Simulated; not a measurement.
Results of a calculation; reference values are marked as such.
All-electron atom: Rn2+ in [Xe] 4f14 5d10 6s1.75 6p4 7p0.25 (fractional occupations, a model configuration).

Code: a radial shooting solver on a logarithmic mesh with Libxc functionals. Model: scalar-relativistic Kohn-Sham, PBE, spin-polarised, spherical densities, finite nucleus; open shells are filled with parallel spins first (spin-orbit coupling, left out, can overturn this in heavy ions); Fermi nuclear charge, rms radius 5.6915 fm.

Energy parts (hartree):
| part | energy |
|---|---|
| total | -23545.9409 |
| kinetic | 26980.2643 |
| electron-nucleus | -58991.6586 |
| Hartree | 8884.2047 |
| exchange-correlation | -418.7513 |

Orbitals (lengths in bohr, moments of r in powers of bohr; r(max) is where P^2 peaks):
orbital  occ.  eigenvalue (hartree)    r(max)       <r^4>
1s up       1             -3622.522  0.009128   2.784e-07
1s down     1             -3622.520  0.009128   2.784e-07
2s up       1             -660.3782   0.05343  0.00003936
2s down     1             -660.3772   0.05343  0.00003936
2p up       3             -560.3455   0.04490  0.00003376
2p down     3             -560.3439   0.04490  0.00003376
3s up       1             -162.5707    0.1508    0.001400
3s down     1             -162.5693    0.1508    0.001400
3p up       3             -134.2688    0.1519    0.001599
3p down     3             -134.2672    0.1519    0.001599
3d up       5             -107.0863    0.1239    0.001228
3d down     5             -107.0849    0.1239    0.001228
4s up       1             -39.36485    0.3375     0.02956
4s down     1             -39.36250    0.3375     0.02956
4p up       3             -30.09366    0.3577     0.04010
4p down     3             -30.09115    0.3577     0.04010
4d up       5             -19.88783    0.3622     0.05225
4d down     5             -19.88499    0.3622     0.05223
4f up       7              -8.76477    0.3207     0.07187
4f down     7              -8.76165    0.3207     0.07182
5s up       1              -8.20120    0.7198      0.6201
5s down     1              -8.19470    0.7199      0.6194
5p up       3              -5.49402    0.8005       1.055
5p down     3              -5.48732    0.8007       1.049
5d up       5              -2.49589    0.9344       2.751
5d down     5              -2.48189    0.9337       2.669
6s up       1              -1.56509     1.631       18.94
6s down  0.75              -1.50603     1.618       18.76
6p up       3              -0.98822     1.972       44.76
6p down     1              -0.92318     1.965       46.80
7s up       0              -0.46473     3.839       517.1
6d up       0              -0.43870     2.866       262.2
7s down     0              -0.43151     3.864       519.5
6d down     0              -0.39228     2.966       292.9
7p up    0.25              -0.33289     4.817        1274

The highest occupied level is 7p up at -9.058 eV. The configuration is held as typed, so some empty levels lie below it. Spin moment in Bohr magnetons: 2.5. The density falls to 0.001 e/bohr^3 at r = 4.10 bohr. Summed over all electrons, <r^2> = 61.90 bohr^2, which gives a Langevin (diamagnetic) susceptibility term of -49 x 10^-6 cm^3/mol. The electron density at the nucleus is 4.094e+06 e/bohr^3 (large components only). The spin density at the nucleus is 138.2 e/bohr^3 (1s -0.9, 2s 0.6, 3s 0.5, 4s 0.2, 5s 1.1, 6s 136.7).

Timing: the run behind this took 0.35 s on one thread (processor not recorded).
